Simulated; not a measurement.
Stretching the B1–H2 bond in BH2I (SMILES BI) (multiplicity 1 held, fragments rigid). Energies count from the point at 1.183 Å.
Geometry at that point (charge 0, multiplicity 1):
```xyz
4

B     -1.00687    -1.52824     0.26334
H     -0.62513    -2.30508     1.06916
H     -1.98652    -1.65891    -0.38610
I      0.14426     0.21897    -0.03773
```

R- and RO- levels are restricted; in cc, def2 and unpolarised 6-31G sets they are followed outwards from rest. Active spaces are followed from a long bond inwards. Curves can end on different states.

Correlated levels freeze the cores. Filled d and f shells under p-block atoms count as core.

Run with an electronic-structure code.  In def2 rows elements past Kr take small-core potentials, without spin–orbit coupling.

R-PBE/def2-TZVPP gives 531.2 kJ/mol for the energy at R = 3.784 Å.

Problem. Where do these levels fall relative to PBE: R-r2SCAN/def2-TZVPP, R-wB97X-V/def2-TZVPP, R-MP2/def2-TZVPP, R-CCSD(T)/def2-TZVPP, SC-NEVPT2 on CASSCF(2,2)/def2-TZVPP, FIC-MRCISD+Q on CASSCF(2,2)/def2-TZVPP.

Solution. R-r2SCAN/def2-TZVPP 34.5; R-wB97X-V/def2-TZVPP 136.6; R-MP2/def2-TZVPP 60.7; R-CCSD(T)/def2-TZVPP -120.5; SC-NEVPT2 on CASSCF(2,2)/def2-TZVPP -93.0; FIC-MRCISD+Q on CASSCF(2,2)/def2-TZVPP -81.9 kJ/mol. 3 of 6 lie above PBE; the widest gap is to R-wB97X-V/def2-TZVPP. With the bond this far stretched, restricted CCSD(T) breaks down: its drop below both multireference levels is a failure of the method, and its value is not the bond's true energy.

Doubts at one or more of the structures used: a restricted determinant that unrestricted orbitals would lower (R-PBE/def2-TZVPP, R-r2SCAN/def2-TZVPP, R-wB97X-V/def2-TZVPP, R-MP2/def2-TZVPP, R-CCSD(T)/def2-TZVPP); other coupled-cluster roots lie near (R-CCSD(T)/def2-TZVPP); T1 above 0.05 (R-CCSD(T)/def2-TZVPP).
